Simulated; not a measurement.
Start from `C[Se][Ga]([F])[F]` and change one atom or group to get `[CH3][Ga]([F])[F]`.

PBE0-D4/def2-TZVP geometries, multiplicity 1. Each molecule was computed in one conformer, which needn't be the lowest.

Scalar relativity is left out up to krypton.

```
                                          property  `C[Se][Ga]([F])[F]`
             HOMO–LUMO gap (B3LYP/def2-TZVPP) / eV                 5.46
             HOMO energy (ωB97M-V/def2-TZVPP) / eV                -9.70
size of the dipole moment (ωB97M-V/def2-TZVPP) / D                 3.24
                 LUMO energy (PBE/def2-TZVPP) / eV                -2.44
               HOMO energy (B3LYP/def2-TZVPP) / eV                -7.34
           HOMO–LUMO gap (ωB97M-V/def2-TZVPP) / eV                10.03
```

Question: Give the same properties after the change, and the shifts. (Estimate.)

Answer: the program gave:
```csv
property,`[CH3][Ga]([F])[F]`,shift
HOMO–LUMO gap (B3LYP/def2-TZVPP) / eV,8.24,2.78
HOMO energy (ωB97M-V/def2-TZVPP) / eV,-11.89,-2.19
size of the dipole moment (ωB97M-V/def2-TZVPP) / D,3.48,0.24
LUMO energy (PBE/def2-TZVPP) / eV,-1.70,0.74
HOMO energy (B3LYP/def2-TZVPP) / eV,-9.38,-2.04
HOMO–LUMO gap (ωB97M-V/def2-TZVPP) / eV,12.85,2.82
```

With PBE0 the HOMO falls by 2.05 eV and the LUMO rises by 0.77 eV, so the gap widens by about 2.82 eV. PBE moves the HOMO by -1.71 eV and ωB97M-V by -2.19 eV. Dipoles are sizes alone; their direction can turn.

B3LYP here is the variant with VWN-RPA as its local correlation; programs differ in this.

Spin–orbit coupling is left out; it splits and shifts lone-pair levels of the heavy atoms by tenths of an eV.

Positive LUMOs are unbound, so they and the gaps depend on the basis.

Wall times of runs on species here (7 to 8 atoms): PBE0-D4/def2-TZVPP single point (2 runs), 3.3 to 4.6 s each; B97M-V/def2-TZVPP single point (2 runs), 8.5 to 13 s each; wB97M-V/def2-TZVPP single point (2 runs), 11 to 16 s each; PBE0-D4/def2-TZVP relaxation (2 runs), 21 to 43 s each; PBE0-D4/def2-TZVP vibrational analysis (2 runs), 89 s to 3 min each. They ran on 4 threads of Arm Neoverse V1 (where recorded). Some hosts were shared with other jobs. The program was a development build.
